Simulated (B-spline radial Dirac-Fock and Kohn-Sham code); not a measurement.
# 2s emission of Th

System: atomic thorium, 1s2 2s2 2p6 3s2 3p6 3d10 4s2 4p6 4d10 4f14 5s2 5p6 5d10 6s2 6p6 6d2 7s2.

These are calculated numbers from a radial finite-basis atomic code; the model is independent-particle radiative and Coulomb Auger rates from relativistic LDA hole-state orbitals, with Dirac-Fock energies.

| line | multipole | energy (eV) | width (meV) | share (%) | tabulated share (%) |
| --- | --- | --- | --- | --- | --- |
| L1-L2 | E1 | 785.0 | 0.280 | 0.0128 | – |
| L1-L3 | E1 | 4177.6 | 107 | 4.88 | 4.87 |
| Lβ4 | E1 | 15639.9 | 758 | 34.5 | 34.6 |
| Lβ3 | E1 | 16424.0 | 699 | 31.8 | 31.7 |
| L1-M4 | E2 | 16984.7 | 33.5 | 1.53 | 1.53 |
| L1-M5 | E2 | 17143.3 | 50.0 | 2.28 | 2.28 |
| Lγ2 | E1 | 19300.1 | 203 | 9.22 | 9.28 |
| Lγ3 | E1 | 19504.0 | 211 | 9.61 | 9.62 |
| L1-N4 | E2 | 19758.7 | 5.46 | 0.249 | 0.255 |
| L1-N5 | E2 | 19796.4 | 8.76 | 0.399 | 0.408 |
| L1-O2 | E1 | 20241.9 | 48.2 | 2.20 | 2.19 |
| Lγ4 | E1 | 20288.2 | 51.1 | 2.33 | 2.30 |
| L1-O4 | E2 | 20383.3 | 0.964 | 0.0439 | – |
| L1-O5 | E2 | 20390.1 | 1.56 | 0.0712 | – |
| L1-P2 | E1 | 20452.7 | 9.04 | 0.412 | – |
| L1-P3 | E1 | 20460.8 | 9.16 | 0.417 | – |

The listed lines hold 100.0 % of the radiative rate. The radiative width is 2.20 eV in the length form and 2.21 eV in the velocity form; the two differ because the transition energies are not eigenvalue differences of the potential that gave the orbitals. Tabulated shares: Scofield radiative rates as tabulated in xraylib 4.2.
